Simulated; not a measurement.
Reaction (ligand exchange at the Si–C bond): `N[Si@@H]1[SiH2][C@H]1[SiH3]` + `NCN` → `NCN[SiH3]` + `N[SiH]1C[SiH2]1`

Computed with an electronic-structure code on PBE0-D4/def2-TZVP structures; ΔE is electronic, products minus reactants. CCSD(T)/CBS adds triple-zeta CCSD(T) − MP2 to the extrapolated MP2 energy (def2 sets, frozen cores). DFT in def2-TZVPP. B3LYP here is the variant with VWN-RPA as its local correlation; programs differ in this. One conformer a species, not always the lowest.

```csv
level,ΔE (eV)
PBE-D4,-0.13
PBE0-D4,-0.14
B3LYP-D4,-0.22
B2PLYP,-0.23
PBE0,-0.17
CCSD/def2-TZVPP,-0.19
HF/def2-QZVPP,-0.32
SCS-MP2/def2-QZVPP,-0.19
```

(1) What does CCSD(T)/CBS give? (Best estimate.)

Largest T1 diagnostic among the species: 0.012.

Results:

(1) The calculation gave: -0.16 eV. The listed levels differ from it by 0.03, 0.02, -0.06, -0.07, -0.01, -0.03, -0.16, -0.03 eV.

In def2-TZVPP, CCSD(T) changes the Hartree–Fock value by +0.14 eV (the triples alone add +0.03 eV) and MP2 changes it by +0.15 eV. The D4 term adds +0.06 eV with B3LYP and +0.03 eV with PBE0; it sums over pairs of atoms, weighted by their polarisabilities, and B3LYP, whose exchange is more repulsive, gets the larger term.

CCSD(T)/CBS has its own doubt, a few kJ/mol and more with outer-core shells, so smaller differences from it don't rank the levels.

Wall-clock times of runs on species here (9 to 14 atoms): PBE0-D4/def2-TZVPP single point (4 runs), 1.9 to 4.1 s each; CCSD(T)/def2-TZVPP single point (4 runs), 33 s to 12 min each. They ran on 2 to 4 threads of various Arm Neoverse and Intel Xeon processors. The hosts were shared with other jobs. The program was a development build.
